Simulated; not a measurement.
Geometry optimisation, RKS BHLYP/def2-SVP.

input.yaml

```yaml
crystal:
  periodic: [false, false, false]
  atoms:
    - { symbol: B, position_ang: [-1.0717, 2.1622, 1.8949] }
    - { symbol: Se, position_ang: [-0.3203, 0.3637, 2.0352] }
    - { symbol: C, position_ang: [-0.1501, 0.2259, 0.0912] }
    - { symbol: Ge, position_ang: [0.7489, -1.4855, -0.3353] }
    - { symbol: "N", position_ang: [0.8702, -1.6455, -2.1979] }
    - { symbol: H, position_ang: [-0.4208, 3.1744, 1.8887] }
    - { symbol: H, position_ang: [-2.261, 2.3346, 1.7621] }
    - { symbol: H, position_ang: [0.5838, 1.05, -0.2743] }
    - { symbol: H, position_ang: [-1.1064, 0.3173, -0.3424] }
    - { symbol: H, position_ang: [2.0674, -1.6081, 0.3672] }
    - { symbol: H, position_ang: [-0.2567, -2.6319, 0.2016] }
    - { symbol: H, position_ang: [0.35192, -2.47971, -2.46412] }
    - { symbol: H, position_ang: [1.86505, -1.9069, -2.37483] }
basis:
  gaussian: { orbitals: def2-SVP }
hamiltonian:
  xc: { name: BHLYP }
relax:
  f_tol: 0.015
  max_steps: 40
```

Launched with:

```bash
$ dft run input.yaml --threads 2 --pin off --max-ram 3072MiB --backend cpu --events-out ev --progress --plain --runs-dir out
```

Where does it end, and by what steps?

It did not converge within its limit. After 39 steps the energy has fallen by 1.262 eV; H6 moved furthest, 1.66 Å.

```
step  energy less start (eV)  largest force component (eV/Å)  accepted
   0                  0.0000                           3.160       yes
   2                 -0.3398                           0.465       yes
   4                 -0.3736                           0.246       yes
   6                 -0.5140                           1.011       yes
   8                 -0.8596                           0.844       yes
  10                 -1.1537                           0.343       yes
  12                 -1.1921                           0.381       yes
  14                 -1.2244                           0.207       yes
  16                 -1.2374                           0.076       yes
  18                 -1.2389                           0.175       yes
  20                 -1.2370                           0.212        no
  22                 -1.2397                           0.119        no
  24                 -1.2419                           0.035       yes
  26                 -1.2426                           0.050       yes
  28                 -1.2434                           0.071       yes
  30                 -1.2447                           0.125       yes
  32                 -1.2469                           0.183       yes
  34                 -1.2506                           0.072       yes
  36                 -1.2553                           0.224       yes
  38                 -1.2616                           0.078       yes
  39                 -1.2484                           0.479        no
```

```xyz
13
Properties=species:S:1:pos:R:3
B -1.256 1.980 1.966
Se 0.436 1.187 1.674
C 0.295 0.472 -0.144
Ge 0.745 -1.435 -0.245
N 0.802 -1.890 -2.018
H -1.418 2.494 3.032
H -2.108 1.949 1.123
H 0.977 1.034 -0.786
H -0.724 0.644 -0.496
H 2.151 -1.677 0.312
H -0.287 -2.227 0.579
H -0.085 -1.973 -2.492
H 1.374 -2.687 -2.253
```

The run took 6.7 min on 2 threads of Intel(R) Xeon(R) Platinum 8259CL CPU @ 2.50GHz (Skylake/Cascade Lake), on a shared host, peak memory 0.51 GiB.
